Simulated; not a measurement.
Task: Am I, 95 electrons, occupied as [Rn] 5f7 7s2. All-electron calculation, non-relativistic Kohn-Sham, r2SCAN, spin-polarised, spherical densities, point nucleus; open shells are filled with parallel spins first (spin-orbit coupling, left out, can overturn this in heavy ions); meta-GGA in the generalised Kohn-Sham scheme; relativity is left out, which matters for an element this heavy. Program: a radial shooting solver on a logarithmic mesh with Libxc functionals. Some entries of the table are withheld. Estimate them.

| orbital | occ. | eigenvalue (hartree) | <r> (bohr) |
|---|---|---|---|
| 1s up | 1 | -3949.934 | 0.01592 |
| 1s down | 1 | -3949.934 | 0.01592 |
| 2s up | 1 | -690.6258 | 0.06652 |
| 2s down | 1 | -690.6249 | 0.06652 |
| 2p up | 3 | -668.6615 | 0.05609 |
| 2p down | 3 | -668.6609 | 0.05609 |
| 3s up | 1 | -176.1691 | 0.1651 |
| 3s down | 1 | -176.1100 | 0.1651 |
| 3p up | 3 | -165.3759 | 0.1565 |
| 3p down | 3 | -165.3228 | 0.1565 |
| 3d up | 5 | -145.2360 | 0.1355 |
| 3d down | 5 | -145.1992 | 0.1355 |
| 4s up | 1 | -45.31604 | 0.3499 |
| 4s down | 1 | -45.30827 | 0.3499 |
| 4p up | 3 | -40.25011 | 0.3489 |
| 4p down | 3 | -40.23946 | 0.3489 |
| 4d up | 5 | -30.81003 | 0.3442 |
| 4d down | 5 | -30.79149 | 0.3442 |
| 4f up | 7 | -17.73871 | 0.3288 |
| 4f down | 7 | -17.69941 | 0.3287 |
| 5s up | 1 | -9.94018 | 0.7203 |
| 5s down | 1 | -9.75727 | 0.7170 |
| 5p up | 3 | -7.93892 | 0.7492 |
| 5p down | 3 | -7.74403 | 0.7455 |
| 5d up | 5 | -4.42396 | 0.8276 |
| 5d down | 5 | -4.20758 | 0.8238 |
| 6s up | 1 | -1.41161 | 1.618 |
| 6s down | 1 | -1.28636 | 1.669 |
| 6p up | 3 | -0.85413 | 1.822 |
| 6p down | 3 | -0.76063 | 1.892 |
| 5f up | 7 | -0.42277 | 1.182 |
| 7s up | 1 | (1) | (2) |
| 7s down | 1 | (3) | (4) |

Result: 
(1) 7s up eigenvalue (hartree): -0.12638
(2) 7s up <r> (bohr): 4.750
(3) 7s down eigenvalue (hartree): -0.11449
(4) 7s down <r> (bohr): 5.069

Run time: the calculation behind this took 1.2 s (wall time) on one thread (processor not recorded).
